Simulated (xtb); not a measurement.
F2La, quartet, geometry from GFN2-xTB of the parent state (such geometries of metal compounds can be far from the true shape) (an excited state: LaF2 has one electron outside closed shells and so should be a doublet, and the quartet takes an electron from the fluorine 2p levels to lanthanum).

Input for xtb:
```
$ xtb mol.xyz --gfn 2 --chrg 0 --uhf 3 --json

# file mol.xyz
3

La     0.35119851     0.23883053     0.07480380
F     -1.58633943     0.28362235    -1.33070388
F     -0.63791783    -1.79621569     0.85694648
```

Problem. What does this run give for the partial charges in atom order, dipole moment?

Solution. 
```json
{
 "partial_charges_in_atom_order": "La1 0.24, F2 -0.12, F3 -0.12",
 "dipole_moment": "2.165 D"
}
```
